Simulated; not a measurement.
Results of a calculation; reference values are marked as such.
Polarisability of the actinium ion Ac4+, [Hg] 6p5, at imaginary frequency. Code: a radial shooting solver on a logarithmic mesh with Libxc functionals. Model: scalar-relativistic Kohn-Sham, LB94 model potential, spin-polarised, spherical densities, finite nucleus; open shells are filled with parallel spins first (spin-orbit coupling, left out, can overturn this in heavy ions); Fermi nuclear charge, rms radius 5.6697 fm. Response by self-consistent Sternheimer equations with the Hartree and adiabatic LDA kernel, the relativistic mass of each level held fixed and spin-orbit coupling left out.

| w (hartree) | alpha1(iw) (bohr^3) |
|---|---|
| 0.00266 | 7.934 |
| 0.0143 | 7.932 |
| 0.0360 | 7.924 |
| 0.0697 | 7.898 |
| 0.118 | 7.833 |
| 0.186 | 7.689 |
| 0.280 | 7.401 |
| 0.413 | 6.872 |
| 0.605 | 5.997 |
| 0.892 | 4.755 |
| 1.35 | 3.327 |
| 2.12 | 2.032 |
| 3.59 | 1.058 |
| 6.94 | 0.4163 |
| 17.5 | 0.09950 |

Static values: alpha1 = 7.934 bohr^3 (1.176 angstrom^3; uncoupled 13.26). C6 = 55.24, triple-dipole C9 = 311.1 atomic units. One-pole (London) frequency 4 C6 / (3 alpha1^2) = 1.170 hartree, against 2.181 for minus the highest occupied eigenvalue.

Cost: the run behind this needed 1.9 s of wall time on one thread (processor not recorded).
